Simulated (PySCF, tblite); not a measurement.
Isomers of [C8H8N3]- (charge -1). Computed with GFN2-xTB (tblite): harmonic, unscaled wavenumbers at the GFN2-xTB geometry, gas phase. The method is semi-empirical: single wavenumbers can be off by several per cent or more. One conformer each.

Electronic energies: PBE0/pcSseg-1 single points on the GFN2-xTB geometries (PySCF, gas phase).

| SMILES | electronic energy, lowest = 0 (kJ/mol) |
| --- | --- |
| CCc1cccc2[n-]nnc12 | 0.6 |
| CCc1ccc2[n-]nnc2c1 | 9.3 |
| N#Cc1cn[n-]c1C1CCC1 | 76.0 |
| Cc1ccc2[n-]nnc2c1C | 0.0 |

**Question.** How do GFN2-xTB zero-point energies change the relative energies?

**Answer.** 
```
             SMILES  ZPE (kJ/mol)  of it from modes above 1550 cm⁻¹  electronic (kJ/mol)  with ZPE, lowest = 0 (kJ/mol)  lowest mode (cm⁻¹)  rings
 Cc1ccc2[n-]nnc2c1C         380.1                             161.9                  0.0                            0.0                 108      2
 CCc1cccc2[n-]nnc12         382.0                             162.1                  0.6                            2.6                 18i      2
 CCc1ccc2[n-]nnc2c1         382.2                             162.2                  9.3                           11.4                  45      2
N#Cc1cn[n-]c1C1CCC1         382.1                             156.8                 76.0                           78.0                  14      2
```

The zero-point energies span 2.1 kJ/mol, from `Cc1ccc2[n-]nnc2c1C` to `CCc1ccc2[n-]nnc2c1`. Slightly imaginary modes are left out of the zero-point energy: `CCc1cccc2[n-]nnc12` 17.8i cm⁻¹. The order is unchanged.

**Question.** And how do the electronic energies of GFN2-xTB itself compare?

**Answer.** `Cc1ccc2[n-]nnc2c1C` 0.0; `CCc1cccc2[n-]nnc12` 9.0; `CCc1ccc2[n-]nnc2c1` 12.0; `N#Cc1cn[n-]c1C1CCC1` 87.7 kJ/mol, lowest = 0. Against the energies above, taken from the same isomer `Cc1ccc2[n-]nnc2c1C`, the largest difference is 11.7 kJ/mol.

Wall times with 19 atoms in the input, where recorded: PBE0/pcSseg-1 NMR shielding in PySCF (4 runs), 48 s to 2.6 min each. They ran on one thread of Arm Neoverse V1 (where recorded). Some hosts were shared with other jobs, which can slow a run.
